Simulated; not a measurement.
W(NtBu)2F2 (C₈H₁₈F₂N₂W), 31 atoms. Hardware: 4 threads of Arm Neoverse V1 on a shared host.

In the def2 sets W takes a core potential; there is no spin–orbit coupling. Correlated methods freeze 12 core orbitals; core or outer-core shells of W are correlated, in sets that lack core-valence functions.

**Question.** How many basis functions does each of these runs have, and roughly what does it cost? r2SCAN-D4/def2-SVP, charge 0 triplet, energy, from earlier orbitals; MP2/def2-SVP, charge 0 singlet, energy, from earlier orbitals; PBE0-D4/def2-SVP, charge 0 triplet, energy with a search over starts; r2SCAN-D4/def2-TZVP, charge 0 singlet, energy, from earlier orbitals; PBE-D4/def2-SVP, charge 1 doublet at the geometry of the charge 0 singlet, energy, from earlier orbitals; PBE0-D4/def2-SVP, charge 0 singlet, energy, from earlier orbitals; PBE-D4/def2-SVP, charge 0 triplet, relaxation, 48 steps; PBE-D4/def2-SVP, charge -1 doublet at the geometry of the charge 0 singlet, energy, from earlier orbitals; MP2/def2-SVP, charge 0 triplet, energy, from earlier orbitals; PBE-D4/def2-SVP, charge 0 singlet, relaxation, 7 steps; PBE-D4/def2-SVP, charge 0 triplet, energy, from earlier orbitals; PBE-D4/def2-TZVP, charge 0 singlet, energy and forces, from earlier orbitals.

**Answer.** Other jobs shared the machine, so times can vary by a factor of up to 3. A dash marks memory too small to be measured apart from the calling script's.

```tsv
run	functions	fitting or Cholesky vectors	wall time	peak host memory (GiB)
PBE-D4/def2-SVP, charge 0 triplet, energy, from earlier orbitals	290	3255	15 s	–
MP2/def2-SVP, charge 0 singlet, energy, from earlier orbitals	290	2965	18 s	1.2
PBE0-D4/def2-SVP, charge 0 singlet, energy, from earlier orbitals	290	3295	19 s	1.9
PBE-D4/def2-SVP, charge 1 doublet at the geometry of the charge 0 singlet, energy, from earlier orbitals	290	3255	20 s	–
PBE-D4/def2-SVP, charge -1 doublet at the geometry of the charge 0 singlet, energy, from earlier orbitals	290	3255	22 s	–
PBE-D4/def2-TZVP, charge 0 singlet, energy and forces, from earlier orbitals	520	3178	23 s	1.5
r2SCAN-D4/def2-SVP, charge 0 triplet, energy, from earlier orbitals	290	3255	33 s	–
r2SCAN-D4/def2-TZVP, charge 0 singlet, energy, from earlier orbitals	520	3178	33 s	1.6
PBE0-D4/def2-SVP, charge 0 triplet, energy with a search over starts	290	2966	38 s	1.7
MP2/def2-SVP, charge 0 triplet, energy, from earlier orbitals	290	2966	40 s	1.5
PBE-D4/def2-SVP, charge 0 singlet, relaxation, 7 steps	290	3255	49 s	–
PBE-D4/def2-SVP, charge 0 triplet, relaxation, 48 steps	290	3255	9.4 min	–
```
